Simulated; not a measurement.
All-electron atom: V III in [Ar] 3d3. Method: scalar-relativistic Kohn-Sham, BLYP, spin-polarised, spherical densities, finite nucleus; open shells are filled with parallel spins first; Fermi nuclear charge, rms radius 3.6002 fm; computed with a radial shooting solver on a logarithmic mesh with Libxc functionals.

Normalised radial functions P(r) = r R(r), r in bohr:

| r | 2p down | 3p up | 3d down |
|---|---|---|---|
| 0.002187 | 0.0020 | 0.0007 | 0.0000 |
| 0.002848 | 0.0033 | 0.0012 | 0.0000 |
| 0.003709 | 0.0055 | 0.0020 | 0.0000 |
| 0.004829 | 0.0090 | 0.0033 | 0.0000 |
| 0.006289 | 0.0148 | 0.0053 | 0.0000 |
| 0.008189 | 0.0242 | 0.0088 | 0.0000 |
| 0.01066 | 0.0395 | 0.0143 | 0.0001 |
| 0.01388 | 0.0640 | 0.0232 | 0.0002 |
| 0.01808 | 0.1028 | 0.0372 | 0.0004 |
| 0.02354 | 0.1629 | 0.0589 | 0.0009 |
| 0.03065 | 0.2537 | 0.0916 | 0.0019 |
| 0.03991 | 0.3866 | 0.1391 | 0.0039 |
| 0.05197 | 0.5723 | 0.2050 | 0.0079 |
| 0.06768 | 0.8165 | 0.2901 | 0.0155 |
| 0.08812 | 1.1117 | 0.3891 | 0.0299 |
| 0.1147 | 1.4271 | 0.4855 | 0.0555 |
| 0.1494 | 1.7015 | 0.5474 | 0.0990 |
| 0.1946 | 1.8493 | 0.5280 | 0.1678 |
| 0.2533 | 1.7903 | 0.3789 | 0.2683 |
| 0.3299 | 1.5010 | 0.0778 | 0.4004 |
| 0.4296 | 1.0520 | -0.3375 | 0.5524 |
| 0.5593 | 0.5896 | -0.7556 | 0.6977 |
| 0.7283 | 0.2505 | -1.0267 | 0.8004 |
| 0.9484 | 0.0750 | -1.0439 | 0.8246 |
| 1.235 | 0.0145 | -0.8306 | 0.7625 |
| 1.608 | 0.0016 | -0.5181 | 0.6347 |
| 2.094 | 0.0001 | -0.2465 | 0.4725 |
| 2.726 | 0.0000 | -0.0845 | 0.3045 |
| 3.55 | 0.0000 | -0.0191 | 0.1587 |
| 4.623 | 0.0000 | -0.0025 | 0.0618 |
| 6.019 | 0.0000 | -0.0002 | 0.0165 |
| 7.838 | 0.0000 | 0.0000 | 0.0027 |

2p down: eigenvalue -519.06 eV, 0 radial nodes, <r> = 0.274 bohr, 90 % of the charge inside 0.450 bohr. 3p up: eigenvalue -61.472 eV, 1 radial node at r = 0.348 bohr, <r> = 1.01 bohr, 90 % of the charge inside 1.56 bohr. 3d down (empty): eigenvalue -19.715 eV, 0 radial nodes, <r> = 1.37 bohr, 90 % of the charge inside 2.38 bohr.

The run behind this took 0.19 s (wall time) on one thread (processor not recorded).
